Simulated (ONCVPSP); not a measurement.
**Plane-wave convergence, ONCV potential for Fm (Z = 100)**

ONCVPSP 4.0.1 input, shortened (lines: element, Z, core and valence counts, functional; n l f; lmax; l rc ep ncon nbas qcut; lloc lpopt rc5 dvloc0; l nproj debl; icmod fcfact rcfact), PBE, scalar-relativistic:

```
  Fm 100.00   13    4        4      upf
    1    0    2.00
    2    0    2.00
    2    1    6.00
    3    0    2.00
    3    1    6.00
    3    2   10.00
    4    0    2.00
    4    1    6.00
    4    2   10.00
    4    3   14.00
    5    0    2.00
    5    1    6.00
    5    2   10.00
    5    3   12.00
    6    0    2.00
    6    1    6.00
    7    0    1.50
    3
    0    1.80    0.00    4    7    5.80
    1    2.55    0.00    4    8    5.50
    2    2.20    0.41    4    8    4.50
    3    1.60    0.00    4    8   10.40
    3    5    1.60    0.00
    0    2    3.50
    1    2    1.80
    2    2    0.80
    3    0    2.60
    0    0.00    0.00
```

In the d channel the program set the typed energies aside and used 0.050, 0.850 Ha.

**Question.** For each optimised wave give the share of its norm inside rc, the residual kinetic energy above qcut (Ha) and the cutoffs (Ha) for errors of 10, 1, 0.1 and 0.01 mHa per electron.

**Answer.**

| wave | norm inside rc | residual KE | 10 mHa | 1 mHa | 0.1 mHa | 0.01 mHa |
| --- | --- | --- | --- | --- | --- | --- |
| 6s | 0.907 | 2.0e-04 | 11.7 | 14.8 | 23.0 | 40.4 |
| 7s | 0.044 | 9.1e-05 | 9.2 | 13.5 | 16.9 | 36.7 |
| 6p | 0.938 | 1.0e-07 | 5.1 | 6.6 | 7.9 | 9.8 |
| p projector 2 | 0.144 | 2.5e-06 | 4.5 | 6.2 | 10.9 | 13.7 |
| d projector 1 | 0.088 | 5.2e-06 | 3.5 | 5.5 | 7.1 | 9.2 |
| d projector 2 | 0.240 | 5.1e-05 | 5.3 | 7.1 | 9.3 | 20.8 |
| 5f | 0.849 | 1.4e-05 | 39.8 | 45.7 | 50.4 | 59.8 |

The occupied waves need 46 Ha and 50 Ha for 1 and 0.1 mHa. Note: ghosts flagged at negative energy: s at -382.8 eV; GHOST(+) flagged for p at 12.8 eV, d at 103.4 eV, s at 144.6 eV. A true bound ghost makes a file unfit for plane-wave use.

Run time: the ONCVPSP run behind this needed 7.5 s (wall time) on one thread (processor not recorded).
